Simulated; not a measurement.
All-electron atom: No V in [Xe] 4f14 5d10 5f12 6s1 6p6 7p1 (not the ground configuration). Calculated with a radial shooting solver on a logarithmic mesh with Libxc functionals: Dirac Kohn-Sham, LDA (Slater exchange, Perdew-Wang correlation), spin-unpolarised, spherical densities, finite nucleus; open shells fill j = l - 1/2 first; Fermi nuclear charge, rms radius 5.9 fm (estimated from 0.836 A^(1/3) + 0.57 fm).

Normalised radial functions P(r) = r R(r) (large component), r in bohr:

r	7p1/2
0.002381	0.0200
0.002794	0.0231
0.003253	0.0265
0.003817	0.0307
0.004479	0.0355
0.005214	0.0407
0.006119	0.0469
0.007181	0.0539
0.008427	0.0614
0.00981	0.0689
0.01151	0.0768
0.01351	0.0841
0.01573	0.0896
0.01846	0.0927
0.02166	0.0915
0.02521	0.0848
0.02959	0.0704
0.03472	0.0471
0.04075	0.0148
0.04744	-0.0224
0.05567	-0.0643
0.06533	-0.1015
0.07605	-0.1235
0.08925	-0.1228
0.1047	-0.0905
0.1219	-0.0309
0.1431	0.0510
0.1679	0.1291
0.197	0.1726
0.2294	0.1582
0.2692	0.0772
0.3159	-0.0508
0.3678	-0.1726
0.4316	-0.2451
0.5065	-0.2179
0.5896	-0.0954
0.6919	0.0959
0.8119	0.2802
0.9528	0.3843
1.109	0.3662
1.302	0.2179
1.528	-0.0289
1.778	-0.2968
2.087	-0.5423
2.449	-0.6888
2.851	-0.7079
3.346	-0.6116
3.926	-0.4430
4.607	-0.2658
5.364	-0.1350
6.294	-0.0528
7.387	-0.0159
8.599	-0.0039
10.09	-0.0006

7p1/2: eigenvalue -31.315 eV, 5 radial nodes at r = 0.0434, 0.130, 0.298, 0.641, 1.50 bohr, <r> = 2.89 bohr, 90 % of the charge inside 4.06 bohr.

Run time: the calculation behind this took 0.27 s of wall time on one thread of Arm Neoverse N1. The host was shared, so the time is rough.
